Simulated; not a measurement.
Lr, 103 electrons, occupied as [Rn] 5f13.5 6d0.5 7s2 7p1 (fractional occupations, a model configuration).

All-electron calculation, scalar-relativistic Kohn-Sham, SCAN, spin-unpolarised, spherical densities, finite nucleus; meta-GGA in the generalised Kohn-Sham scheme; Fermi nuclear charge, rms radius 5.95 fm (estimated from 0.836 A^(1/3) + 0.57 fm). Program: a radial shooting solver on a logarithmic mesh with Libxc functionals.

Energy parts (Ry):
part                        energy
total                  -74994.5434
kinetic                 93232.1707
electron-nucleus      -194454.9338
Hartree                 27394.2577
exchange-correlation    -1166.0380

Orbitals (lengths in bohr, moments of r in powers of bohr; <r^-3> diverges for s and p1/2; r(max) is where P^2 peaks):
\begin{tabular}{lrrrrr}
orbital & occ. & eigenvalue (Ry) & r(max) & <1/r> & <r^-3> \\ \hline
1s & 2 & -11312.00 & 0.006490 & 153.0 & - \\
2s & 2 & -2216.803 & 0.04012 & 36.18 & - \\
2p & 6 & -1755.530 & 0.03565 & 28.00 & 78180 \\
3s & 2 & -580.7826 & 0.1146 & 13.15 & - \\
3p & 6 & -455.5509 & 0.1204 & 10.90 & 19860 \\
3d & 10 & -365.2532 & 0.09927 & 9.948 & 1954 \\
4s & 2 & -158.2994 & 0.2543 & 5.758 & - \\
4p & 6 & -117.5124 & 0.2774 & 4.894 & 5540 \\
4d & 10 & -82.93123 & 0.2799 & 4.404 & 508.3 \\
4f & 14 & -48.74516 & 0.2387 & 4.058 & 117.8 \\
5s & 2 & -37.41615 & 0.5145 & 2.674 & - \\
5p & 6 & -24.26914 & 0.5794 & 2.259 & 1456 \\
5d & 10 & -12.21576 & 0.6420 & 1.909 & 114.3 \\
6s & 2 & -5.52146 & 1.073 & 1.132 & - \\
6p & 6 & -2.53556 & 1.312 & 0.8588 & 212.6 \\
5f & 13.5 & -1.26723 & 0.7595 & 1.363 & 15.12 \\
7s & 2 & -0.52208 & 2.790 & 0.3875 & - \\
6d & 0.5 & -0.28382 & 1.886 & 0.4924 & 6.216 \\
7p & 1 & -0.14245 & 4.243 & 0.2468 & 13.79 \\
\end{tabular}

The highest occupied level is 7p at -1.938 eV. The density falls to 0.001 e/bohr^3 at r = 5.30 bohr. Summed over all electrons, <r^2> = 103.5 bohr^2, which gives a Langevin (diamagnetic) susceptibility term of -82 x 10^-6 cm^3/mol.

The run behind this needed 0.21 s (wall time) on one thread (processor not recorded).
